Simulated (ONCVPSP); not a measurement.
**Building the ONCV potential for U (PBE, scalar-relativistic).**

```
Element                 : U
Generator               : ONCVPSP 4.0.1
Type                    : optimised norm-conserving Vanderbilt (ONCV)
Functional              : PBE
Relativity              : scalar-relativistic
Frozen core             : [Xe] 4f14 5d10
Valence charge          : 14
Reference configuration : 5f3 6s2 6p6 6d1 7s2
Partial waves           : 6s+7s: rc 2.60 bohr, ncon 4, nbas 8, qcut 3.6 1/bohr, 2 projectors; 6p: rc 3.00 bohr, ncon 4, nbas 7, qcut 4 1/bohr, 2 projectors, debl 2.1 Ha; 6d: rc 3.75 bohr, ncon 4, nbas 8, qcut 4.6 1/bohr, 2 projectors, debl 0.4 Ha; 5f: rc 1.80 bohr, ncon 4, nbas 9, qcut 7.8 1/bohr, 2 projectors, debl 0.8 Ha
Local potential         : polynomial inside 1.40 bohr (lpopt 5, dvloc0 0 Ha)
Core correction         : Teter function, fcfact 3, rcfact 1.45
```

Poles of the logarithmic derivatives, all-electron (AE) and pseudo (PS). Narrow ghost or core levels that the grid stepped over were put in at their known energies. s: poles at -1.7, 2.2 (AE) and -1.9, -1.7, 2.2 (PS) Ha. p: poles at -0.7, 2.1 (AE) and -0.7, 1.6, 2.1 (PS) Ha. d: poles at 0.1, 1.8, 4.4 (AE) and 0.1, 1.7, 2.7, 4.9 (PS) Ha. f: poles at 0.5 (AE) and 0.5 (PS) Ha. Test radii: s 2.64, p 3.05, d 3.81, f 1.82 bohr.

* Cutoffs needed: 29 Ha and 73 Ha (the cutoffs (Ha) at which the residual kinetic energy of the hardest occupied pseudo-wave falls to 1 and 0.1 mHa per electron)
* Ghost test: ghosts flagged at negative energy: s at -53.0 eV; GHOST(+) flagged for p at 43.7 eV, d at 69.0 eV; a true bound ghost makes a file unfit for plane-wave use
* Configuration tests: 2 of 4 tests not solved or not reliable
* rms error of d²Exc/dni dnj: 5.43 mHa without and 1.85 mHa with the model core

Timing: the ONCVPSP run behind this took 5.7 s on one thread (processor not recorded).
